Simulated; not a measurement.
Results at the PBE0-D4/def2-TZVP geometry: HOMO–LUMO gap (B3LYP/def2-TZVPP) 6.44 eV; HOMO–LUMO gap (PBE0/def2-TZVPP) 6.95 eV; size of the dipole moment (ωB97M-V/def2-TZVPP) 2.69 D.

Each molecule was computed in one conformer, which needn't be the lowest.

(1) Which molecule gave them?
A. `BC(C)C=O`
B. `BC1(C)CO1`
C. `C=COBC`
D. `CC[B]1[CH2][AlH]1`

## Answers

(1) A. The others give `C=COBC`: 6.75, 7.22, 1.32; `BC1(C)CO1`: 5.85, 6.34, 1.76; `CC[B]1[CH2][AlH]1`: 5.00, 5.33, 1.34.

B3LYP here is the variant with VWN-RPA as its local correlation; programs differ in this.

Wall-clock times of runs on species here: PBE0-D4/def2-TZVP vibrational analysis (2 runs), 2 to 2.3 min each. They ran on 4 threads of Arm Neoverse V1 or Arm Neoverse V2. Shared hosts; development build.
